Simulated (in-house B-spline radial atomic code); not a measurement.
Configurations of Th⁴⁺, with energies counted from [Xe] 4f14 5d10 6s2 6p6. Computed with a B-spline radial code for spherical atoms: Dirac-Hartree-Fock, average of configuration, Fermi nucleus of rms radius 5.7848 fm. Energies include first-order Breit, QED and recoil terms.

Occupations are held fixed; configurations that lie above the ionisation limit could autoionise.

| configuration | E - E(ref) (eV) | highest orbital | its <r> (bohr) |
| --- | --- | --- | --- |
| [Xe] 4f14 5d10 6s2 6p5 10s1 | 51.968 | 10s1/2 | 11.88 |
| [Xe] 4f14 5d10 6s2 6p5 7g1 | 53.538 | 7g7/2 | 12.35 |
| [Xe] 4f14 5d10 6s1 6p6 9f1 | 80.808 | 9f7/2 | 14.77 |
| [Xe] 4f14 5d9 6s2 6p6 8p1 | 117.49 | 8p3/2 | 6.355 |
| [Xe] 4f14 5d9 6s2 6p6 10p1 | 125.9 | 10p3/2 | 13.18 |
| [Xe] 4f14 5d9 6s2 6p6 8g1 | 128.26 | 8g7/2 | 16.72 |
| [Xe] 4f14 5d9 6s2 6p6 9g1 | 129.4 | 9g7/2 | 21.75 |
| [Kr] 4d10 4f14 5s2 5p5 5d10 6s2 6p6 9f1 | 242.06 | 9f7/2 | 14.66 |
| [Xe] 4f13 5d10 6s2 6p6 6g1 | 373.92 | 6g7/2 | 8.507 |
| [Kr] 4d9 4f14 5s2 5p6 5d10 6s2 6p6 7f1 | 727.9 | 7f7/2 | 7.078 |
| [Kr] 4d9 4f14 5s2 5p6 5d10 6s2 6p6 9s1 | 727.95 | 9s1/2 | 8.315 |
| [Kr] 4d9 4f14 5s2 5p6 5d10 6s2 6p6 10g1 | 736.89 | 10g7/2 | 27.4 |

(1) Order these further configurations by energy, lowest first.
A. [Xe] 4f13 5d10 6s2 6p6 10s1
B. [Xe] 4f13 5d10 6s2 6p6 9g1
C. [Xe] 4f14 5d9 5f1 6s2 6p6
D. [Xe] 4f14 5d10 6s1 6p6 10p1
E. [Xe] 4f13 5d10 6s2 6p6 10p1

(2) How far above the reference does [Xe] 4f13 5d10 6s2 6p6 8s1 lie?

(3) How far above the reference does [Xe] 4f14 5d10 6s2 6p5 7s1 lie?

(4) How far above the reference does [Xe] 4f14 5d10 6s1 6p6 10d1 lie?

(5) One of these lies 243.5 eV from the reference. Which?
A. [Xe] 4f13 5d10 6s2 6p6 9s1
B. [Xe] 4f14 5d10 5g1 6s2 6p5
C. [Kr] 4d9 4f14 5s2 5p6 5d10 6s2 6p6 9f1
D. [Kr] 4d10 4f14 5s2 5p5 5d10 6s2 6p6 10f1

Results:

(1) D (79.487 eV), C (91.486 eV), A (374.82 eV), E (375.74 eV), B (379.26 eV).

(2) 364.44 eV; its least bound orbital is 8s1/2 with <r> = 5.446 bohr.

(3) 27.413 eV; its least bound orbital is 7s1/2 with <r> = 3.193 bohr.

(4) 80.78 eV; its least bound orbital is 10d5/2 with <r> = 15.39 bohr.

(5) D.

Timing: 26 timed runs behind this took 1.1 to 2.7 s of wall time each (median 1.2 s), on one thread (processor not recorded).
